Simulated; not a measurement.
Results of a calculation; reference values are marked as such.
All-electron atom: the berkelium ion Bk8+ in [Hg] 5f6 6p3.

Code: a radial shooting solver on a logarithmic mesh with Libxc functionals. Model: Dirac Kohn-Sham, BLYP, spin-unpolarised, spherical densities, finite nucleus; open shells fill j = l - 1/2 first; Fermi nuclear charge, rms radius 5.82 fm (estimated from 0.836 A^(1/3) + 0.57 fm).

Energy parts (hartree):
part                       energy
total                 -32185.0812
kinetic                40589.0080
electron-nucleus      -83786.6986
Hartree                11538.5600
exchange-correlation    -525.9505

Orbitals (lengths in bohr, moments of r in powers of bohr; <r^-3> diverges for s and p1/2):
orbital  occ.  eigenvalue (hartree)  <r^-3>       <r^4>      <r^2>  small-component weight
1s1/2       2             -4844.442       -   1.474e-07  0.0002249                1.44e-01
2s1/2       2             -926.8654       -  0.00001942   0.003282                3.44e-02
2p1/2       2             -896.7838       -  0.00001088   0.002229                3.46e-02
2p3/2       4             -713.1390   42920  0.00002259   0.003387                2.86e-02
3s1/2       2             -241.0132       -   0.0006894    0.02127                1.19e-02
3p1/2       2             -227.0067       -   0.0005771    0.01897                1.19e-02
3p3/2       4             -184.1081   10900   0.0009807    0.02503                1.01e-02
3d3/2       4             -161.8689    1950   0.0006118    0.01865                9.99e-03
3d5/2       6             -153.4384    1452   0.0007095    0.02024                9.56e-03
4s1/2       2             -66.33220       -     0.01361    0.09751                4.41e-03
4p1/2       2             -59.86042       -     0.01364    0.09648                4.31e-03
4p3/2       4             -48.37437    2962     0.02190     0.1228                3.63e-03
4d3/2       4             -38.07844   503.4     0.02224     0.1204                3.41e-03
4d5/2       6             -36.00621   364.1     0.02525     0.1285                3.25e-03
4f5/2       6             -22.44586   92.92     0.02453     0.1184                2.91e-03
4f7/2       8             -21.88177   86.32     0.02606     0.1222                2.84e-03
5s1/2       2             -18.24181       -      0.2275     0.4037                1.50e-03
5p1/2       2             -15.61240       -      0.2649     0.4321                1.40e-03
5p3/2       4             -12.70098   748.7      0.4259     0.5481                1.15e-03
5d3/2       4              -8.81888   109.0      0.6531     0.6640                9.51e-04
5d5/2       6              -8.37827   77.73      0.7456     0.7095                8.98e-04
6s1/2       2              -5.79813       -       4.137      1.731                4.23e-04
6p1/2       2              -4.92998       -       5.639      2.011                3.67e-04
6p3/2       1              -4.31003   159.9       8.819      2.524                3.00e-04
5f5/2       6              -4.09321   12.11       2.469      1.216                5.40e-04
5f7/2       0              -4.02246   11.12       2.637      1.257                5.23e-04
6d3/2       0              -3.15973   19.87       18.10      3.594                2.17e-04
6d5/2       0              -3.07905   14.41       20.06      3.789                2.08e-04
7s1/2       0              -2.76203       -       50.51      6.171                1.50e-04

The highest occupied level is 5f5/2 at -111.38 eV. The density falls to 0.001 e/bohr^3 at r = 2.79 bohr. The electron density at the nucleus is 9.457e+06 e/bohr^3. Summed over all electrons, <r^2> = 32.30 bohr^2, which gives a Langevin (diamagnetic) susceptibility term of -25.6 x 10^-6 cm^3/mol. For comparison, the ionisation energy in NIST's Atomic Spectra Database is 130 eV (theoretical). In exact Kohn-Sham theory the highest level is minus the ionisation energy, but local and semilocal functionals leave it too shallow, through self-interaction and a potential that decays too fast; potentials with the right tail come closer.

Beside tabulated values, note that spin-unpolarised runs miss the spin-polarisation part of the exchange energy of open shells.

The calculation behind this took 0.21 s (wall time) on one thread (processor not recorded).
